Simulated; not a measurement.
H2Al2Cl, SMILES `[AlH2][Al-][Cl]` (lower singlet) (charge -1, multiplicity 1). This singlet lies 0.21 eV below the relaxed triplet at the level frozen-core fic-MRCISD+Q@CASSCF(2e,2o)/aug-cc-pVTZ.

Cartesian coordinates (Å):
```xyz
5

Al    -0.9294     0.0678    -0.3070
Al     1.4401    -0.1849     0.7889
Cl     3.2599     0.0569    -0.4716
H     -1.9134    -1.2494    -0.2547
H     -1.8573     1.3095     0.2444
```
Charge -1, spin multiplicity 1.

The restricted HF start is unstable towards unrestricted orbitals.

Task: Give the natural occupations of the active orbitals, the CASSCF energy and the corrected energy for frozen-core SC-NEVPT2@CASSCF(2e,2o)/aug-cc-pVTZ // PBE0-D3(BJ)/def2-TZVPD.

Result: 
The natural occupations is 1.82, 0.18, the CASSCF energy is -944.6105 Ha and the corrected energy is -944.9550 Ha.
